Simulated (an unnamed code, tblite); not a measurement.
Cost and result up the ladder for Mo(SeMe2)(CO)5 (C₇H₆MoO₅Se) (20 atoms). The state is a singlet with charge 0. Geometry: r2SCAN-D4/def2-SVP.

```xyz
20

Mo   -0.661   -1.109   -0.073
Se    0.063    1.344   -0.852
C     2.016    1.300   -0.898
C    -0.088    2.447    0.753
H     2.403    0.890    0.045
H     2.397    2.316   -1.071
H     2.302    0.647   -1.732
H     0.435    1.964    1.590
H     0.331    3.442    0.549
H    -1.158    2.533    0.983
C    -1.209   -2.933    0.489
O    -1.524   -3.996    0.818
C    -1.955   -1.214   -1.658
O    -2.691   -1.297   -2.539
C     0.632   -0.973    1.496
O     1.369   -0.881    2.380
C    -2.146   -0.310    1.081
O    -2.985    0.129    1.739
C     0.818   -1.916   -1.228
O     1.653   -2.382   -1.873
```

The unnamed code on 2 threads of AMD EPYC 7R13 on a shared host and a share (18 GiB) of an NVIDIA H100 80GB HBM3; xTB runs through tblite. Times are rough, summed over both states, and most runs start from the orbitals of an earlier one. B2PLYP/def2-TZVP serves as the yardstick here, not as an exact answer. Differences are given only for rows in sets of like size (and for xTB, whose basis is part of the method), since another set adds its own error. The other state is a triplet at its own geometry, which has other bonds, so the gap mixes isomer and spin.

In the def2 sets Mo takes a core potential, while STO-3G treats all electrons; there is no spin–orbit coupling. The xTB rows come from tblite. Correlated methods freeze 21 core orbitals; core or outer-core shells of Mo, Se are correlated, in sets that lack core-valence functions. Single mean-field runs in def2-TZVP are fitted with def2-universal-jkfit. In the triplet geometry the species has come apart into loosely held pieces.

Second-order perturbation terms are unreliable where d shells bring near-degenerate states, and here MP2/def2-TZVP lies more than 0.4 eV from the median of the functionals without such a term.

Correlated methods converge slowly with the basis.

xTB has no spin-polarisation term.

```tsv
level	functions	wall time
GFN2-xTB	72	–
GFN1-xTB	78	–
HF/STO-3G	111	6.3 s
revPBE-D4/def2-TZVP	496	15 s
LDA (SPW92)/def2-TZVP	496	15 s
MP2/def2-TZVP	496	16 s
PBE-D4/def2-TZVP (with forces)	496	17 s
PBE0-D4/def2-TZVP (with forces)	496	20 s
r2SCAN-D4/def2-TZVP	496	21 s
RPA@PBE/def2-TZVP	496	24 s
B2PLYP/def2-TZVP	496	25 s
```

Task: Estimate what each level gives for the triplet − singlet (eV).

Result: 
```json
{"level": "GFN2-xTB", "triplet − singlet (eV)": "2.45", "difference from B2PLYP/def2-TZVP (eV)": "-0.01", "remarks": "–"}
{"level": "GFN1-xTB", "triplet − singlet (eV)": "2.23", "difference from B2PLYP/def2-TZVP (eV)": "-0.23", "remarks": "–"}
{"level": "HF/STO-3G", "triplet − singlet (eV)": "0.61", "difference from B2PLYP/def2-TZVP (eV)": "–", "remarks": "–"}
{"level": "revPBE-D4/def2-TZVP", "triplet − singlet (eV)": "2.27", "difference from B2PLYP/def2-TZVP (eV)": "-0.19", "remarks": "–"}
{"level": "LDA (SPW92)/def2-TZVP", "triplet − singlet (eV)": "2.54", "difference from B2PLYP/def2-TZVP (eV)": "0.08", "remarks": "–"}
{"level": "MP2/def2-TZVP", "triplet − singlet (eV)": "3.12", "difference from B2PLYP/def2-TZVP (eV)": "0.66", "remarks": "test for broken spin undecided (singlet)"}
{"level": "PBE-D4/def2-TZVP (with forces)", "triplet − singlet (eV)": "2.27", "difference from B2PLYP/def2-TZVP (eV)": "-0.19", "remarks": "–"}
{"level": "PBE0-D4/def2-TZVP (with forces)", "triplet − singlet (eV)": "2.35", "difference from B2PLYP/def2-TZVP (eV)": "-0.11", "remarks": "–"}
{"level": "r2SCAN-D4/def2-TZVP", "triplet − singlet (eV)": "2.26", "difference from B2PLYP/def2-TZVP (eV)": "-0.20", "remarks": "–"}
{"level": "RPA@PBE/def2-TZVP", "triplet − singlet (eV)": "2.39", "difference from B2PLYP/def2-TZVP (eV)": "-0.07", "remarks": "test for broken spin undecided (singlet)"}
{"level": "B2PLYP/def2-TZVP", "triplet − singlet (eV)": "2.46", "difference from B2PLYP/def2-TZVP (eV)": "0.00", "remarks": "test for broken spin undecided (singlet)"}
```
